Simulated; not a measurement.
Reactions of CH8O3Si2, SMILES `C[SiH](O)[SiH](O)O`.

Calculated with an electronic-structure code (gas phase, PBE0-D4/def2-TZVP geometries, no zero-point term in ΔE). CCSD(T)/CBS adds triple-zeta CCSD(T) − MP2 to the extrapolated MP2 energy (def2 sets, frozen cores). This one scheme is used for every species. Functionals use def2-TZVPP. B3LYP here is the variant with VWN-RPA as its local correlation; programs differ in this. Elements past krypton have def2 core potentials. For I outer-core shells are correlated without core-valence functions, which leaves a few kJ/mol of doubt a bond. One conformer a species, not always the lowest.

```json
{"reaction": "`C[SiH](O)[SiH](O)O` + `OI` → `C[SiH](O)I` + `O[SiH](O)O`", "B3LYP-D4 (kJ/mol)": "-371", "MP2/CBS(def2) (kJ/mol)": "-413", "r2SCAN-D4 (kJ/mol)": "-387", "CCSD(T)/CBS(def2) (kJ/mol)": "-389"}
{"reaction": "`C[SiH](O)[SiH](O)O` + `CN[SiH2]O` → `CN[SiH](O)O` + `C[SiH](O)[SiH2]O`", "B3LYP-D4 (kJ/mol)": "-11", "MP2/CBS(def2) (kJ/mol)": "-11", "r2SCAN-D4 (kJ/mol)": "-14", "CCSD(T)/CBS(def2) (kJ/mol)": "-12"}
{"reaction": "`C[SiH](O)[SiH](O)O` + `S[SiH2]Cl` → `O[SiH](O)S[SiH2]Cl` + `C[SiH2]O`", "B3LYP-D4 (kJ/mol)": "-88", "MP2/CBS(def2) (kJ/mol)": "-105", "r2SCAN-D4 (kJ/mol)": "-93", "CCSD(T)/CBS(def2) (kJ/mol)": "-94"}
{"reaction": "`C[SiH](O)[SiH](O)O` + `O[SiH](F)[SiH2]Cl` → `C[Si@H](O)[Si@H](O)F` + `O[SiH](O)[SiH2]Cl`", "B3LYP-D4 (kJ/mol)": "1", "MP2/CBS(def2) (kJ/mol)": "1", "r2SCAN-D4 (kJ/mol)": "1", "CCSD(T)/CBS(def2) (kJ/mol)": "1"}
{"reaction": "`C[SiH](O)[SiH](O)O` + `C=C[SiH](F)F` → `C=C[SiH](C)O` + `O[SiH](O)[SiH](F)F`", "B3LYP-D4 (kJ/mol)": "15", "MP2/CBS(def2) (kJ/mol)": "16", "r2SCAN-D4 (kJ/mol)": "17", "CCSD(T)/CBS(def2) (kJ/mol)": "16"}
{"reaction": "`C[SiH](O)[SiH](O)O` → `CO[SiH](O)O[SiH3]`", "B3LYP-D4 (kJ/mol)": "-57", "MP2/CBS(def2) (kJ/mol)": "-51", "r2SCAN-D4 (kJ/mol)": "-48", "CCSD(T)/CBS(def2) (kJ/mol)": "-53"}
{"reaction": "`C[SiH](O)[SiH](O)O` + `O[SiH](F)F` → `O[SiH](O)O[SiH](F)F` + `C[SiH2]O`", "B3LYP-D4 (kJ/mol)": "-154", "MP2/CBS(def2) (kJ/mol)": "-162", "r2SCAN-D4 (kJ/mol)": "-153", "CCSD(T)/CBS(def2) (kJ/mol)": "-157"}
{"reaction": "`C[SiH](O)[SiH](O)O` + `O[SiH2]OCF` → `O[SiH](O)CF` + `C[SiH](O)O[SiH2]O`", "B3LYP-D4 (kJ/mol)": "-185", "MP2/CBS(def2) (kJ/mol)": "-202", "r2SCAN-D4 (kJ/mol)": "-187", "CCSD(T)/CBS(def2) (kJ/mol)": "-193"}
{"reaction": "`C[SiH](O)[SiH](O)O` + `CN[SiH2]F` → `CN([SiH2]F)[SiH](O)O` + `C[SiH2]O`", "B3LYP-D4 (kJ/mol)": "-87", "MP2/CBS(def2) (kJ/mol)": "-99", "r2SCAN-D4 (kJ/mol)": "-89", "CCSD(T)/CBS(def2) (kJ/mol)": "-93"}
{"reaction": "`C[SiH](O)[SiH](O)O` → `CO[SiH](O)[SiH2]O`", "B3LYP-D4 (kJ/mol)": "100", "MP2/CBS(def2) (kJ/mol)": "115", "r2SCAN-D4 (kJ/mol)": "108", "CCSD(T)/CBS(def2) (kJ/mol)": "108"}
```

Largest T1 diagnostic: 0.012, for `O[SiH](O)[SiH](F)F`.

Wall times of runs on species here (3 to 15 atoms): PBE0-D4/def2-TZVPP single point (25 runs), 0.45 to 15 s each on 2 to 4 threads, plus one NVIDIA H100 GPU for 6 of the runs; B3LYP-D4/def2-TZVPP single point (25 runs), 0.6 to 22 s each on 2 to 4 threads, plus one NVIDIA H100 GPU for 6 of the runs; CCSD(T)/def2-TZVPP single point (25 runs), 1.9 s to 5.8 min each on 2 to 4 threads, plus one NVIDIA H100 GPU for 11 of the runs; PBE0-D4/def2-TZVP vibrational analysis (13 runs), 5 s to 5.1 min each on 2 to 4 threads, plus one NVIDIA H100 GPU for 3 of the runs. They ran on various AMD EPYC and Arm Neoverse processors (where recorded). Some hosts and some GPUs were shared, and the program was a development build.
